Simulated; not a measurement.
Starting geometry of a relaxation: C3H6O (intended: SMILES CCC=O), force-field geometry of the drawing; pre-relaxed with PBE0-D3(BJ)/def2-TZVP. The geometry shown is the pre-relaxed one.

```xyz
10

C     -1.1436    -0.2401     0.1100
C      0.1247     0.5731    -0.0648
C      1.3790    -0.2612    -0.0796
O      2.4849     0.1850    -0.2065
H     -1.1325    -0.7953     1.0513
H     -2.0257     0.4017     0.1153
H     -1.2657    -0.9640    -0.6996
H      0.1109     1.1465    -0.9978
H      0.2425     1.3135     0.7335
H      1.2255    -1.3591     0.0380
```
Charge 0, spin multiplicity 1.

The numbers are results of frozen-core MP2/def2-TZVP, restricted as run, not measurements.

After 6 energy evaluations the energy has fallen by 0.19 kcal/mol and the intended bonds are there. The end point (Cs): first-order saddle, 89i cm⁻¹. The lowest imaginary mode moves mainly H10. The symmetry of the start probably held the run here.
Followed downhill from there, the structure relaxes by a further 0.90 kcal/mol and now the bonds are those of the previous point (now against before: another conformation, C–C–C–O torsions 119° against 180°). The end point (C1): minimum.

Final geometry:
```xyz
10

C     -1.1245    -0.2521    -0.0140
C      0.1335     0.6160     0.0398
C      1.3608    -0.2474     0.0219
O      2.2183    -0.2200    -0.8359
H     -1.1444    -0.9685     0.8095
H     -2.0217     0.3624     0.0579
H     -1.1705    -0.8109    -0.9496
H      0.1808     1.3115    -0.7986
H      0.1416     1.1907     0.9719
H      1.4390    -0.9654     0.8655
```

Another start of this set ends 0.98 kcal/mol lower at this level (same bonds; that end against this one: another conformation, C–C–C–O torsions 0° against 119°; Cs). Bonds are judged by distance (1.2 times the sum of covalent radii, 1.32 for bridging hydrogen, 1.5 where pieces are held stiffly; atoms across a flat four-ring of two O, N, S or halogen bridges, and doubly bridged s-block atoms, are not joined).
